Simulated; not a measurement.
Neutral rutherfordium inside a hard spherical wall (all orbitals vanish at R), configuration held at [Rn] 5f14 6d2 7s2 and not refilled when levels cross. All-electron calculation, scalar-relativistic Kohn-Sham, LDA (Slater exchange, VWN5 correlation), spin-polarised, spherical densities, finite nucleus; open shells are filled with parallel spins first (spin-orbit coupling, left out, can overturn this in heavy ions); Fermi nuclear charge, rms radius 5.95 fm (estimated from 0.836 A^(1/3) + 0.57 fm). Program: a radial shooting solver on a logarithmic mesh with Libxc functionals. Eigenvalues in eV for spin up, with the zero of energy where the potential of the charges vanishes at infinity; a dash marks a level that is unbound or too diffuse for the functional's potential to be trusted. A positive occupied level is held by the wall or, in an anion where self-interaction has pushed it up, behind a barrier. The pressure on the wall is -dE/dV.

R (bohr)  E (hartree)  kinetic (hartree)    e(6p)    e(5f)   e(7s)   e(6d)  e(7p, empty)  e(7d, empty)  pressure (GPa)
free      -38442.7277          48060.300  -33.791  -17.533  -6.327  -2.654        -1.400             -               0
15        -38442.7277          48060.300  -33.790  -17.531  -6.326  -2.653        -1.393         1.261        < 0.0001
12        -38442.7276          48060.301  -33.776  -17.517  -6.317  -2.641        -1.349         1.967         0.00180
8         -38442.7203          48060.360  -33.384  -17.112  -6.027  -2.298        -0.590         5.423           0.297
7         -38442.7053          48060.461  -32.897  -16.606  -5.626  -1.857         0.270         7.914            1.18
6         -38442.6595          48060.728  -31.893  -15.552  -4.671  -0.900         2.145        12.399            4.98
5         -38442.5138          48061.446  -29.929  -13.454  -2.293   1.179         6.503        21.157            23.4
4         -38442.0007          48063.703  -26.063   -9.172   4.383   6.044        17.889        40.394             138
2.5       -38434.9762          48093.296   -1.930   16.721  65.983  41.258        105.37        157.26            5710
2         -38419.8552          48152.090   35.050   49.401  162.99  93.567        226.43        301.23           31800

Timing: 10 timed runs behind this took 0.36 to 0.43 s of wall time each (median 0.4 s), on one thread (processor not recorded).
